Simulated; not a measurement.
C$_{5}$H$_{11}$O$_{3}$, charge -1, singlet, at a GFN2-xTB geometry (a state made from the parent by changing its charge) (a gas-phase anion, which may not be bound at this level); MP2/def2-SVPD.

Input for the program:
Input:
```yaml
crystal:
  periodic: [false, false, false]
  atoms:
    - {symbol: C, position_ang: [-3.93813186, 0.42639056, -0.18092036]}
    - {symbol: O, position_ang: [-2.66673274, 0.37620914, 0.39975709]}
    - {symbol: C, position_ang: [-1.67106276, -0.04251117, -0.51103363]}
    - {symbol: C, position_ang: [-0.30625530, -0.04512537, 0.17319723]}
    - {symbol: O, position_ang: [0.62913748, -0.50248614, -0.75970812]}
    - {symbol: C, position_ang: [1.92040989, -0.78570668, -0.19492530]}
    - {symbol: C, position_ang: [2.73596814, 0.41856462, 0.40718386]}
    - {symbol: O, position_ang: [3.94841891, 0.08901534, 0.74170506]}
    - {symbol: H, position_ang: [-4.25123502, -0.56067449, -0.54990048]}
    - {symbol: H, position_ang: [-3.96872453, 1.13338012, -1.02186076]}
    - {symbol: H, position_ang: [-4.62798104, 0.75731419, 0.59446895]}
    - {symbol: H, position_ang: [-1.89534388, -1.05535982, -0.88046116]}
    - {symbol: H, position_ang: [-1.63840267, 0.63301139, -1.37882993]}
    - {symbol: H, position_ang: [-0.33803835, -0.70667956, 1.05412469]}
    - {symbol: H, position_ang: [-0.07216048, 0.96936563, 0.52334192]}
    - {symbol: H, position_ang: [2.49653426, -1.20090522, -1.02455141]}
    - {symbol: H, position_ang: [1.81384710, -1.56113191, 0.57912330]}
    - {symbol: H, position_ang: [2.65500603, 1.24483778, -0.38776092]}
    - {symbol: H, position_ang: [2.09434067, 0.81526367, 1.27726250]}
basis:
  gaussian:
    orbitals: def2-SVPD
total_charge: -1
magnetization: {spin_polarized: false}
correlation: {method: mp2}
```

What the program printed (banner, timings and long lists left out):

```
Functional definition: HF
2543 factors; integrals over basis functions are off by at most 9.5e-4 eV
mean field evaluation 1: about -11421.2926 eV, gradient 4.7e1 eV
mean field evaluation 2: about -11421.9186 eV, gradient 4.8e1 eV
mean field evaluation 4: about -11427.5389 eV, gradient 6.9e0 eV
mean field evaluation 8: about -11427.6727 eV, gradient 4.1e-1 eV
mean field -11427.67329977 eV, -419.9592478112 hartree, gradient 4.3e-6 eV, S^2 0.000000; 0 other end points of the search recorded, 0 dependent functions left out
8 core orbitals not correlated
reference -11427.67329977 eV, -419.9592478112 hartree; 25, 25 occupied and 224, 224 virtual orbitals, 2543 factors
second order -36.40533704 eV of doubles, -0.00000000 eV of singles
Total energy: -11464.07863681 eV, -421.2971192711 hartree
```
